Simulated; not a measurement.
Ideal-gas functions of H3O3STa (`[OH][Ta]([OH])([OH])=[S]`) at 600 K and 1 bar, from a frequency run at PBE0-D4/def2-TZVP.

Molar mass 264.04 g/mol, point group C3v (symmetry number 3), electronic degeneracy 1, moments of inertia 172.313, 252.169, 252.174 u Å². Harmonic wavenumbers (cm⁻¹, unscaled): 163, 163, 204, 204, 204, 294, 312, 312, 495, 495, 515, 547, 717, 717, 728, 3932, 3932, 3938.

Use S(trans) = R[1.5 ln M + 2.5 ln T − 1.1517]; rotational temperatures θ = 24.2544 K / I; S(rot) = R[ln(√π/σ · √(T³/θAθBθC)) + 1.5]; for each mode x = 1.438777 ν̃/T, S = R[x/(eˣ − 1) − ln(1 − e⁻ˣ)] and H = RT x/(eˣ − 1); 1 cm⁻¹ = 0.0119627 kJ/mol; R = 8.31446 J/(mol·K).

Task: By hand: the entropy, in J/(mol·K).

Result: Translation 192.9. Rotation: θ = 0.1408, 0.0962, 0.0962 K, giving 115.5. Vibration, mode by mode: 16.18, 16.18, 14.34, 14.34, 14.34, 11.39, 10.92, 10.92, 7.36, 7.36, 7.07, 6.63, 4.76, 4.76, 4.66, 0.01, 0.01, 0.01, in all 151.2. Electronic 0.0. Sum 459.6 J/(mol·K).

Task: By hand: H − E and G − E in kJ/mol, counted from the electronic energy.

Result: Zero-point energy ½ × 17872 × 0.0119627 = 106.9; thermal vibration 45.6; translation, rotation and pV give 4 RT = 20.0. H − E = 172.5 kJ/mol, and G − E = 172.5 − 600 × 459.6/1000 = -103.3 kJ/mol.

Vibration gives 33 % of the entropy. The sum counts one conformer and one mirror image; others add a mixing term.

Wall-clock times of runs on this molecule (8 atoms): PBE0-D4/def2-TZVP relaxation, 9 s; PBE0-D4/def2-TZVP vibrational analysis, 57 s. They ran on 4 threads of AMD EPYC 9R45. The hosts were shared, and the program was a development build.
